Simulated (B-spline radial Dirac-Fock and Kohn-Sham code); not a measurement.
Scattering functions of Fm²⁸⁺

System: Fm²⁸⁺, 1s2 2s2 2p6 3s2 3p6 3d10 4s2 4p6 4d10 4f14 5s2 5p6 5d4.

Input file task.json (cfg lists n, l and occupation; rrms is the nuclear radius in fm):

```json
{"items": [{
  "Z": 100,
  "q": 28,
  "cfg": [[1, 0, 2], [2, 0, 2], [2, 1, 6], [3, 0, 2], [3, 1, 6], [3, 2, 10], [4, 0, 2], [4, 1, 6], [4, 2, 10], [4, 3, 14], [5, 0, 2], [5, 1, 6], [5, 2, 4]],
  "A": 257,
  "rrms": 5.8852,
  "do": ["scatter"],
  "s": [0.0, 0.05, 0.1, 0.15, 0.2, 0.25, 0.3, 0.35, 0.4, 0.45, 0.5, 0.6, 0.7, 0.8, 0.9, 1.0, 1.1, 1.2, 1.4, 1.6, 1.8, 2.0, 2.5, 3.0, 3.5, 4.0, 5.0, 6.0],
  "pz": [0, 0.1, 0.2, 0.3, 0.4, 0.5, 0.6, 0.8, 1.0, 1.2, 1.4, 1.6, 1.8, 2.0, 2.5, 3.0, 4.0, 5.0, 7.0, 10.0, 15.0, 20.0, 30.0, 40.0, 60.0, 100.0],
  "hv_scatter": [1000, 2000, 5000, 8047.8, 10000, 50000, 200000, 500000]
}]}
```

Launch: `python xray_run.py task.json out`

Level of theory: configuration-average Dirac-Fock orbitals; a radial finite-basis atomic code. f₀ is the Fourier transform of the spherical electron density, S the Waller-Hartree incoherent function, and s = sin θ/λ. The electron scattering factor follows from the Mott-Bethe formula f_e = 0.023934 Å⁻¹·(Z − f₀)/s².

```
s (Å⁻¹)      f₀       S  f_e (Å)
      0  72.000   0.000        –
   0.05  71.840   0.133  269.589
    0.1  71.366   0.524   68.533
   0.15  70.588   1.155   31.286
    0.2  69.528   1.995   18.233
   0.25  68.211   3.010   12.174
    0.3  66.668   4.158    8.864
   0.35  64.936   5.403    6.851
    0.4  63.051   6.708    5.527
   0.45  61.051   8.045    4.603
    0.5  58.974   9.392    3.928
    0.6  54.722  12.062    3.010
    0.7  50.530  14.655    2.416
    0.8  46.567  17.154    1.998
    0.9  42.926  19.551    1.686
      1  39.642  21.827    1.445
    1.1  36.705  23.960    1.252
    1.2  34.081  25.937    1.096
    1.4  29.596  29.438    0.860
    1.6  25.888  32.467    0.693
    1.8  22.790  35.196    0.570
      2  20.235  37.730    0.477
    2.5  15.894  43.431    0.322
      3  13.483  48.259    0.230
    3.5  11.783  52.095    0.172
      4  10.233  55.021    0.134
      5   7.556  59.111    0.089
      6   5.877  61.935    0.063
```

f₀ starts at the number of electrons, 72, and has fallen to half at s ≈ 1.13 Å⁻¹. The sum of ⟨r²⟩ over the electrons is 8.682 bohr². For an ion f_e diverges as s goes to zero, because of the net charge.

Values without a named source are computed, but for edge energies of neutral atoms, which are taken from tables.
